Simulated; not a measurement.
The tantalum ion Ta4+, 69 electrons, occupied as [Xe] 4f14 5d1. All-electron calculation, Dirac Kohn-Sham, revPBE, spin-unpolarised, spherical densities, finite nucleus; open shells fill j = l - 1/2 first; Fermi nuclear charge, rms radius 5.3507 fm. Program: a radial shooting solver on a logarithmic mesh with Libxc functionals.

X-ray form factor f0, the Fourier transform of the density (f0(0) = 69):

| sin(theta)/lambda (1/angstrom) | f0 (electrons) |
|---|---|
| 0.05 | 68.453 |
| 0.1 | 66.884 |
| 0.15 | 64.491 |
| 0.2 | 61.532 |
| 0.25 | 58.269 |
| 0.3 | 54.917 |
| 0.4 | 48.514 |
| 0.5 | 42.919 |
| 0.6 | 38.172 |
| 0.8 | 30.638 |
| 1 | 25.045 |
| 1.25 | 20.249 |
| 1.5 | 17.250 |
| 2 | 13.673 |

The calculation behind this needed 0.14 s (wall time) on one thread (processor not recorded).
